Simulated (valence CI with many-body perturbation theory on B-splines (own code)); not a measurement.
Results of a calculation; reference values are marked as such.
# Bk⁹⁰⁺: magnetic and hyperfine properties of the levels

Method: configuration interaction combined with many-body perturbation theory (CI+MBPT): five valence electrons over a frozen Dirac-Fock core [He], a basis of 11 s, 11 p, 10 d, 8 f, 5 g, 2 h functions for each j, with the one-electron correlation potential Σ1, the two-electron term Σ2, the three-electron term Σ3, Breit, model QED; selected CI, second order for the rest, scaled by the run's own slope (own B-spline code, finite nucleus).

The last digits are not significant, and no measured levels were compared; by estimate large intervals hold to a few tenths of a per cent, small ones and those within an open d or f shell to about a per cent. Among the levels kept, up to 7600 cm⁻¹ of a level comes from second order outside the variational space, and about a tenth of that is noise between levels of different J, which matters for small intervals.

A/g_I is the dipole constant over the nuclear g factor μ/I (μ in nuclear magnetons, uniformly magnetised nucleus), B/Q the quadrupole constant per barn. Both hold the static response of the core; the bare values leave it out. Large factors of s and p1/2 electrons are usually good to 5 to 10 %; those of open d and f shells near neutrality can be off by tens of per cent, and small factors of p3/2, d and f electrons come from cancelling terms and can be off by a factor of two or in sign, in half-filled shells by more. B is blank for J = 1/2, where it vanishes, and for nearly pure S terms. Energies count from the lowest level.

Levels are named by their leading jj configuration (3d3/2^4 stands for four electrons in 3d with j = 3/2), which in mixed levels can hold well under half, so a name can repeat and another be missing. Letters in brackets count levels of one name in rising energy.

```tsv
Level	E (Ry)	g	A/g_I (MHz)	A/g_I bare	B/Q (MHz/b)	B/Q bare
(2s^2 2p1/2^2 2p3/2) J=3/2	0.0	1.276	2030000	2070000	4220000	4220000
(2s^2 2p1/2 2p3/2^2) J=3/2	378.3	1.410	-4370000	-4300000	113000	113000
(2s^2 2p1/2 2p3/2^2) J=5/2	379.7	1.130	8460000	8470000	-8840	-8850
(2s^2 2p1/2 2p3/2^2) J=1/2	386.0	0.569	3.41e+07	3.40e+07		
(2s 2p1/2^2 2p3/2^2) J=5/2	418.4	1.403	2.06e+07	2.05e+07	270000	270000
(2s 2p1/2^2 2p3/2^2) J=1/2	430.1	1.925	9.52e+07	9.43e+07		
(2s 2p1/2^2 2p3/2^2) J=3/2	430.2	1.143	-1.66e+07	-1.64e+07	-229000	-229000
(2s^2 2p3/2^3) J=3/2	766.0	1.265	2060000	2100000	-4350000	-4360000
(2s 2p1/2 2p3/2^3) J=3/2 [a]	800.3	1.570	2.06e+07	2.04e+07	-3330000	-3330000
(2s 2p1/2 2p3/2^3) J=5/2	803.5	1.253	2.72e+07	2.70e+07	-4550000	-4560000
(2s 2p1/2 2p3/2^3) J=1/2	811.7	1.305	-3.99e+07	-3.95e+07		
(2s 2p1/2 2p3/2^3) J=3/2 [b]	811.8	0.962	157000	293000	-1590000	-1590000
(2p1/2^2 2p3/2^3) J=3/2	856.1	1.271	1950000	2040000	-4260000	-4270000
(2s^2 2p1/2^2 3s) J=1/2	1093.9	1.967	2.75e+07	2.73e+07		
(2s^2 2p1/2^2 3p1/2) J=1/2	1106.1	0.626	1.04e+07	1.04e+07		
(2s 2p3/2^4) J=1/2	1193.3	1.881	9.60e+07	9.50e+07		
(2s^2 2p1/2^2 3p3/2) J=3/2	1218.9	1.307	622000	638000	1360000	1360000
(2s^2 2p1/2^2 3d3/2) J=3/2	1227.9	0.771	358000	358000	248000	249000
(2p1/2 2p3/2^4) J=1/2	1238.2	0.569	3.43e+07	3.42e+07		
(2s^2 2p1/2^2 3d5/2) J=5/2	1254.2	1.175	121000	121000	243000	244000
(2s^2 2p1/2 2p3/2 3s) J=3/2 [a]	1474.8	1.629	3840000	3830000	2780000	2780000
(2s^2 2p1/2 2p3/2 3s) J=1/2	1475.9	1.270	-1.72e+07	-1.70e+07		
(2s^2 2p1/2 2p3/2 3s) J=5/2	1476.0	1.271	1.36e+07	1.36e+07	4190000	4200000
(2s^2 2p1/2 2p3/2 3s) J=3/2 [b]	1476.9	0.913	7990000	8030000	2370000	2380000
(2s^2 2p1/2 2p3/2 3p1/2) J=1/2	1486.7	1.713	-1.15e+07	-1.14e+07		
(2s^2 2p1/2 2p3/2 3p1/2) J=3/2 [a]	1487.0	1.094	6360000	6380000	839000	840000
(2s^2 2p1/2 2p3/2 3p1/2) J=5/2	1487.8	1.005	1.02e+07	1.02e+07	4180000	4180000
(2s^2 2p1/2 2p3/2 3p1/2) J=3/2 [b]	1493.5	1.270	3200000	3240000	4250000	4250000
(2s 2p1/2^2 2p3/2 3s) J=5/2	1510.8	1.545	2.58e+07	2.56e+07	4250000	4260000
(2s 2p1/2^2 2p3/2 3s) J=3/2 [a]	1514.1	1.375	2.88e+07	2.86e+07	2230000	2240000
(2s 2p1/2^2 2p3/2 3s) J=1/2	1521.3	0.814	-3.77e+07	-3.72e+07		
(2s 2p1/2^2 2p3/2 3s) J=3/2 [b]	1522.6	1.350	-8980000	-8810000	3050000	3050000
(2s 2p1/2^2 2p3/2 3p1/2) J=5/2	1523.9	1.280	2.24e+07	2.22e+07	4210000	4220000
(2s 2p1/2^2 2p3/2 3p1/2) J=3/2 [a]	1524.1	1.604	2.86e+07	2.84e+07	2930000	2940000
(2s 2p1/2^2 2p3/2 3p1/2) J=1/2	1533.4	1.256	-3.19e+07	-3.15e+07		
(2s 2p1/2^2 2p3/2 3p1/2) J=3/2 [b]	1533.5	0.943	-1.11e+07	-1.09e+07	2310000	2310000
(2s^2 2p1/2^2 4s) J=1/2	1595.6	1.982	1.12e+07	1.11e+07		
(2s^2 2p1/2 2p3/2 3p3/2) J=5/2 [a]	1598.6	1.389	-3260000	-3220000	4630000	4640000
(2s^2 2p1/2 2p3/2 3p3/2) J=1/2 [a]	1599.0	1.539	-9640000	-9580000		
(2s^2 2p1/2 2p3/2 3p3/2) J=3/2 [a]	1599.3	1.069	1.16e+07	1.15e+07	-2600000	-2600000
```

The run behind this took 4.1 min on one thread of Arm Neoverse N1. The host was shared with other jobs.
